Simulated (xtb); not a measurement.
xtb input (GFN2-xTB):

```bash
xtb mol.xyz --gfn 2 --sp --chrg -1 --uhf 1
```
mol.xyz:
```
3

K     -0.00000000    -0.00000000    -0.77636802
O      0.00000000     0.00000000     1.53236270
H      0.00000000     0.00000000     2.49209083
```

Output:

```
-----------------------------------------------------------
     |                   =====================                   |
     |                           x T B                           |
     |                   =====================                   |
     |                         S. Grimme                         |
     |          Mulliken Center for Theoretical Chemistry        |
     |                    University of Bonn                     |
      -----------------------------------------------------------

   xtb is free software: you can redistribute it and/or modify it under
   the terms of the GNU Lesser General Public License as published by
   the Free Software Foundation, either version 3 of the License, or
   (at your option) any later version.

   xtb is distributed in the hope that it will be useful,
   but WITHOUT ANY WARRANTY; without even the implied warranty of
   MERCHANTABILITY or FITNESS FOR A PARTICULAR PURPOSE.  See the
   GNU Lesser General Public License for more details.

   Cite this work as:
   * C. Bannwarth, E. Caldeweyher, S. Ehlert, A. Hansen, P. Pracht,
     J. Seibert, S. Spicher, S. Grimme, WIREs Comput. Mol. Sci., 2020, 11,
     e01493. DOI: 10.1002/wcms.1493

   for GFN2-xTB:
   * C. Bannwarth, S. Ehlert and S. Grimme., J. Chem. Theory Comput., 2019,
     15, 1652-1671. DOI: 10.1021/acs.jctc.8b01176
   for GFN1-xTB:
   * S. Grimme, C. Bannwarth, P. Shushkov, J. Chem. Theory Comput., 2017,
     13, 1989-2009. DOI: 10.1021/acs.jctc.7b00118
   for GFN0-xTB:
   * P. Pracht, E. Caldeweyher, S. Ehlert, S. Grimme, ChemRxiv, 2019, preprint.
     DOI: 10.26434/chemrxiv.8326202.v1
   for GFN-FF:
   * S. Spicher and S. Grimme, Angew. Chem. Int. Ed., 2020, 59, 15665-15673.
     DOI: 10.1002/anie.202004239

   for ALPB and GBSA implicit solvation:
   * S. Ehlert, M. Stahn, S. Spicher, S. Grimme, J. Chem. Theory Comput.,
     2021, 17, 4250-4261. DOI: 10.1021/acs.jctc.1c00471

   for ddCOSMO and CPCM-X implicit solvation:
   * M. Stahn, S. Ehlert, S. Grimme, J. Phys. Chem. A,
     2023, XX, XXXX-XXXX. DOI: 10.1021/acs.jpca.3c04382

   for DFT-D4:
   * E. Caldeweyher, C. Bannwarth and S. Grimme, J. Chem. Phys., 2017,
     147, 034112. DOI: 10.1063/1.4993215
   * E. Caldeweyher, S. Ehlert, A. Hansen, H. Neugebauer, S. Spicher,
     C. Bannwarth and S. Grimme, J. Chem. Phys., 2019, 150, 154122.
     DOI: 10.1063/1.5090222
   * E. Caldeweyher, J.-M. Mewes, S. Ehlert and S. Grimme, Phys. Chem. Chem. Phys.
     2020, 22, 8499-8512. DOI: 10.1039/D0CP00502A

   for sTDA-xTB:
   * S. Grimme and C. Bannwarth, J. Chem. Phys., 2016, 145, 054103.
     DOI: 10.1063/1.4959605

   in the mass-spec context:
   * V. Asgeirsson, C. Bauer and S. Grimme, Chem. Sci., 2017, 8, 4879.
     DOI: 10.1039/c7sc00601b
   * J. Koopman and S. Grimme, ACS Omega 2019, 4, 12, 15120-15133.
     DOI: 10.1021/acsomega.9b02011

   for metadynamics refer to:
   * S. Grimme, J. Chem. Theory Comput., 2019, 155, 2847-2862
     DOI: 10.1021/acs.jctc.9b00143

   for SPH calculations refer to:
   * S. Spicher and S. Grimme, J. Chem. Theory Comput., 2021, 17, 1701-1714
     DOI: 10.1021/acs.jctc.0c01306

   for ONIOM refer to:
   * C. Plett, A. Katbashev, S. Ehlert, S. Grimme, M. Bursch,
     Phys. Chem. Chem. Phys., 2023, 25, 17860-17868. DOI: 10.1039/D3CP02178E

   for DIPRO refer to:
   * J. Kohn, N. Gildemeister, S. Grimme, D. Fazzi, A. Hansen,
     J. Chem. Phys., 2023, just accepted.

   for PTB refer to:
   * S. Grimme, M. Mueller, A. Hansen, J. Chem. Phys., 2023, 158, 124111.
     DOI: 10.1063/5.0137838

   with help from (in alphabetical order)
   P. Atkinson, C. Bannwarth, F. Bohle, G. Brandenburg, E. Caldeweyher
   M. Checinski, S. Dohm, S. Ehlert, S. Ehrlich, I. Gerasimov, C. Hölzer
   A. Katbashev, J. Kohn, J. Koopman, C. Lavigne, S. Lehtola, F. März, M. Müller,
   F. Musil, H. Neugebauer, J. Pisarek, C. Plett, P. Pracht, F. Pultar,
   J. Seibert, P. Shushkov, S. Spicher, M. Stahn, M. Steiner, T. Strunk,
   J. Stückrath, T. Rose, and J. Unsleber

   ID    Z sym.   atoms
    1   19 K      1
    2    8 O      2
    3    1 H      3

           -------------------------------------------------
          |                Calculation Setup                |
           -------------------------------------------------

           -------------------------------------------------
          |                 G F N 2 - x T B                 |
           -------------------------------------------------

        Reference                      10.1021/acs.jctc.8b01176
      * Hamiltonian:
        H0-scaling (s, p, d)           1.850000    2.230000    2.230000
        zeta-weighting                 0.500000
      * Dispersion:
        s8                             2.700000
        a1                             0.520000
        a2                             5.000000
        s9                             5.000000
      * Repulsion:
        kExp                           1.500000    1.000000
        rExp                           1.000000
      * Coulomb:
        alpha                          2.000000
        third order                    shell-resolved
        anisotropic                    true
        a3                             3.000000
        a5                             4.000000
        cn-shift                       1.200000
        cn-exp                         4.000000
        max-rad                        5.000000

          ...................................................
          :                      SETUP                      :
          :.................................................:
          :  # basis functions                   9          :
          :  # atomic orbitals                   9          :
          :  # shells                            5          :
          :  # electrons                         9          :
          :  max. iterations                   250          :
          :  Hamiltonian                  GFN2-xTB          :
          :  restarted?                      false          :
          :  GBSA solvation                  false          :
          :  PC potential                    false          :
          :  electronic temp.          300.0000000     K    :
          :  accuracy                    1.0000000          :
          :  -> integral cutoff          0.2500000E+02      :
          :  -> integral neglect         0.1000000E-07      :
          :  -> SCF convergence          0.1000000E-05 Eh   :
          :  -> wf. convergence          0.1000000E-03 e    :
          :  Broyden damping             0.4000000          :
          :  net charge                         -1          :
          :  unpaired electrons                  1          :
          ...................................................

 iter      E             dE          RMSdq      gap      omega  full diag
   1     -2.6097775 -0.260978E+01  0.124E+02    1.42       0.0  T
   2     -4.6370870 -0.202731E+01  0.144E+02    0.95       1.0  T
   3     -4.8381404 -0.201053E+00  0.437E+01    2.23       1.0  T
   4     -4.8668631 -0.287227E-01  0.255E+01    3.38       1.0  T
   5     -4.8804943 -0.136312E-01  0.152E+01    3.27       1.0  T
   6     -4.8826358 -0.214150E-02  0.352E+00    2.84       1.0  T
   7     -4.8836558 -0.102001E-02  0.244E+00    2.84       1.0  T
   8     -4.8836674 -0.115943E-04  0.183E+00    2.82       1.0  T
   9     -4.8836736 -0.624932E-05  0.198E-01    2.78       1.0  T
  10     -4.8836738 -0.137725E-06  0.660E-02    2.77       1.0  T
  11     -4.8836738  0.465556E-08  0.650E-03    2.77       8.9  T
  12     -4.8836738 -0.253130E-07  0.390E-03    2.77      14.8  T
  13     -4.8836738 -0.111789E-07  0.329E-03    2.77      17.5  T
  14     -4.8836738 -0.929727E-10  0.119E-03    2.77      48.4  T
  15     -4.8836738 -0.342784E-10  0.463E-05    2.77    1246.9  T
  16     -4.8836738 -0.976996E-14  0.171E-05    2.77    3369.6  T

   *** convergence criteria satisfied after 16 iterations ***

         #    Occupation            Energy/Eh            Energy/eV
      -------------------------------------------------------------
         1        2.0000           -0.3124014              -8.5009
         2        2.0000           -0.1806487              -4.9157
         3        2.0000           -0.0564132              -1.5351
         4        2.0000           -0.0564132              -1.5351
         5        1.0000            0.0419928               1.1427 (HOMO)
         6                          0.1438423               3.9141 (LUMO)
         7                          0.1438423               3.9141
         8                          0.3198334               8.7031
         9                          0.5355230              14.5723
      -------------------------------------------------------------
                  HL-Gap            0.1018494 Eh            2.7715 eV
             Fermi-level            0.0428537 Eh            1.1661 eV

 SCC (total)                   0 d,  0 h,  0 min,  0.003 sec
 SCC setup                      ...        0 min,  0.000 sec (  6.398%)
 Dispersion                     ...        0 min,  0.000 sec (  1.510%)
 classical contributions        ...        0 min,  0.000 sec (  0.891%)
 integral evaluation            ...        0 min,  0.000 sec (  7.446%)
 iterations                     ...        0 min,  0.002 sec ( 69.656%)
 molecular gradient             ...        0 min,  0.000 sec ( 10.684%)
 printout                       ...        0 min,  0.000 sec (  2.875%)

         :::::::::::::::::::::::::::::::::::::::::::::::::::::
         ::                     SUMMARY                     ::
         :::::::::::::::::::::::::::::::::::::::::::::::::::::
         :: total energy              -4.865648815771 Eh    ::
         :: gradient norm              0.015107779671 Eh/a0 ::
         :: HOMO-LUMO gap              2.771464314037 eV    ::
         ::.................................................::
         :: SCC energy                -4.883673806477 Eh    ::
         :: -> isotropic ES            0.259723460918 Eh    ::
         :: -> anisotropic ES         -0.025171037022 Eh    ::
         :: -> anisotropic XC         -0.004599566237 Eh    ::
         :: -> dispersion             -0.000642625731 Eh    ::
         :: repulsion energy           0.018024990707 Eh    ::
         :: add. restraining           0.000000000000 Eh    ::
         :: total charge              -1.000000000000 e     ::
         :::::::::::::::::::::::::::::::::::::::::::::::::::::

           -------------------------------------------------
          |                Property Printout                |
           -------------------------------------------------

    * Orbital Energies and Occupations

         #    Occupation            Energy/Eh            Energy/eV
      -------------------------------------------------------------
         1        2.0000           -0.3124014              -8.5009
         2        2.0000           -0.1806487              -4.9157
         3        2.0000           -0.0564132              -1.5351
         4        2.0000           -0.0564132              -1.5351
         5        1.0000            0.0419928               1.1427 (HOMO)
         6                          0.1438423               3.9141 (LUMO)
         7                          0.1438423               3.9141
         8                          0.3198334               8.7031
         9                          0.5355230              14.5723
      -------------------------------------------------------------
                  HL-Gap            0.1018494 Eh            2.7715 eV
             Fermi-level            0.0428537 Eh            1.1661 eV

     #   Z          covCN         q      C6AA      α(0)
     1  19 K        0.666    -0.082   298.198    65.235
     2   8 O        1.449    -0.955    35.763     8.059
     3   1 H        0.828     0.037     2.519     2.490
Note: The following floating-point exceptions are signalling: IEEE_UNDERFLOW_FLAG IEEE_DENORMAL
normal termination of xtb

 Mol. C6AA /au·bohr⁶  :        537.722807
 Mol. C8AA /au·bohr⁸  :      68730.945928
 Mol. α(0) /au        :         75.784209

Wiberg/Mayer (AO) data.
largest (>0.10) Wiberg bond orders for each atom

 ---------------------------------------------------------------------------
     #   Z sym  total        # sym  WBO       # sym  WBO       # sym  WBO
 ---------------------------------------------------------------------------
     1  19 K    0.163 --     2 O    0.169
     2   8 O    1.174 --     3 H    1.005     1 K    0.169
     3   1 H    0.999 --     2 O    1.005
 ---------------------------------------------------------------------------

Topologies differ in total number of bonds
Writing topology from bond orders to xtbtopo.mol

molecular dipole:
                 x           y           z       tot (Debye)
 q only:        0.000       0.000      -2.472
   full:        0.000       0.000      -0.588       1.496
molecular quadrupole (traceless):
                xx          xy          yy          xz          yz          zz
 q only:        3.683       0.000       3.683       0.000       0.000      -7.366
  q+dip:        5.237       0.000       5.237       0.000      -0.000     -10.474
   full:        5.370       0.000       5.370       0.000      -0.000     -10.741

           -------------------------------------------------
          | TOTAL ENERGY               -4.865648815771 Eh   |
          | GRADIENT NORM               0.015107779671 Eh/α |
          | HOMO-LUMO GAP               2.771464314037 eV   |
           -------------------------------------------------

------------------------------------------------------------------------
------------------------------------------------------------------------
 total:
 SCF:
```
